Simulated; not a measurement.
Values are calculated unless marked as measured or tabulated.
La+, 56 electrons, occupied as [Kr] 4d10 5p6 5d2 4f2 (not the ground configuration).

Level of theory: Dirac Kohn-Sham, PBE, spin-unpolarised, spherical densities, finite nucleus; open shells fill j = l - 1/2 first; Fermi nuclear charge, rms radius 4.855 fm (a radial shooting solver on a logarithmic mesh with Libxc functionals).

Energy parts (hartree):
| part | energy |
|---|---|
| total | -8494.3077 |
| kinetic | 9088.7851 |
| electron-nucleus | -20666.8110 |
| Hartree | 3287.7965 |
| exchange-correlation | -204.0783 |

Orbitals (lengths in bohr, moments of r in powers of bohr; <r^-3> diverges for s and p1/2; r(max) is where P^2 peaks):
orbital  occ.  eigenvalue (hartree)  <r^-3>      <r^4>      <r>   r(max)
1s1/2       2             -1422.810       -  1.918e-06  0.02507  0.01607
2s1/2       2             -226.3768       -  0.0003176   0.1070  0.09108
2p1/2       2             -213.5141       -  0.0002004  0.08990  0.06950
2p3/2       4             -198.3279    6683  0.0002479  0.09599  0.07466
3s1/2       2             -48.32140       -    0.01307   0.2848   0.2605
3p1/2       2             -42.89574       -    0.01222   0.2746   0.2472
3p3/2       4             -39.93408    1337    0.01436   0.2866   0.2584
3d3/2       4             -30.43074   218.3    0.01112   0.2576   0.2081
3d5/2       6             -29.79660   199.2    0.01169   0.2614   0.2113
4s1/2       2              -9.70382       -     0.3454   0.6566   0.6096
4p1/2       2              -7.71277       -     0.4104   0.6778   0.6205
4p3/2       4              -7.09104   281.5     0.4808   0.7053   0.6449
4d3/2       4              -3.83298   37.51     0.7797   0.7701   0.6707
4d5/2       6              -3.72630   33.90     0.8211   0.7801   0.6789
4f5/2       2              -0.19952   3.018      28.33    1.391   0.7766
4f7/2       0              -0.19142   2.915      31.33    1.416   0.7827
5p1/2       2              -1.01215       -      20.23    1.791    1.573
5p3/2       4              -0.92594   38.72      24.27    1.873    1.642
5d3/2       2              -0.27315   2.455      174.5    2.887    2.260
5d5/2       0              -0.26631   2.192      186.9    2.936    2.296

The highest occupied level is 4f5/2 at -5.429 eV. The configuration is held as typed, so some empty levels lie below it. The electron density at the nucleus is 3.514e+05 e/bohr^3.

Run on one thread of a shared host, so times are rough (Arm Neoverse N1): 0.19 s of CPU time, 0.19 s wall, 14 iterations on 2314 mesh points.
